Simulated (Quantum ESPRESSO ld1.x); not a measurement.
All-electron atom: No4+ in [Rn] 5f11 6d1 (not the ground configuration). Method: scalar-relativistic Kohn-Sham, revPBE, spin-unpolarised, spherical densities, point nucleus; computed with ld1.x of Quantum ESPRESSO 7.5.

Unscreened Slater integrals over Kohn-Sham orbitals (hartree).

integral,value
"F0(6d,6d)",0.44903
"F2(6d,6d)",0.24361
"F4(6d,6d)",0.16443
"F0(6d,5f)",0.55093
"F2(6d,5f)",0.17765
"F4(6d,5f)",0.092418
"G1(6d,5f)",0.079777
"G3(6d,5f)",0.065878
"G5(6d,5f)",0.051474
"F0(6d,6p)",0.51118
"F2(6d,6p)",0.25323
"G1(6d,6p)",0.28229
"G3(6d,6p)",0.17865
"F0(6d,6s)",0.53622
"G2(6d,6s)",0.13752
"F0(6d,5d)",0.56898
"F2(6d,5d)",0.13241
"F4(6d,5d)",0.057289
"G0(6d,5d)",0.023175
"G2(6d,5d)",0.030188
"G4(6d,5d)",0.026081
"F0(5f,5f)",0.95209
"F2(5f,5f)",0.47885
"F4(5f,5f)",0.31535
"F6(5f,5f)",0.23262
"F0(5f,6p)",0.71923
"F2(5f,6p)",0.30661
"G2(5f,6p)",0.17813
"G4(5f,6p)",0.13574
"F0(5f,6s)",0.83523
"G3(5f,6s)",0.24521
"F0(5f,5d)",1.0761
"F2(5f,5d)",0.52933
"F4(5f,5d)",0.34753
"G1(5f,5d)",0.64460
"G3(5f,5d)",0.40135
"G5(5f,5d)",0.28773
"F0(6p,6p)",0.62514
"F2(6p,6p)",0.34404
"F0(6p,6s)",0.68321
"G1(6p,6s)",0.41657
"F0(6p,5d)",0.76078
"F2(6p,5d)",0.25416
"G1(6p,5d)",0.070741
"G3(6p,5d)",0.068769
"F0(6s,6s)",0.77135
"F0(6s,5d)",0.90495
"G2(6s,5d)",0.15764
"F0(5d,5d)",1.2635
"F2(5d,5d)",0.66794
"F4(5d,5d)",0.45661

Derived for the open shells (J is the average intra-shell exchange parameter used in DFT+U). 5f: F4/F2 = 0.659, F6/F2 = 0.486, J = (286 F2 + 195 F4 + 250 F6)/6435 = 0.03988 hartree. 6d: Racah B = F2/49 - 5 F4/441 = 0.003107 hartree, C = 35 F4/441 = 0.01305 hartree, C/B = 4.20, F4/F2 = 0.675, J = (F2 + F4)/14 = 0.02915 hartree.

Run time: the run behind this took 2.1 s (wall time) on one thread (processor not recorded).
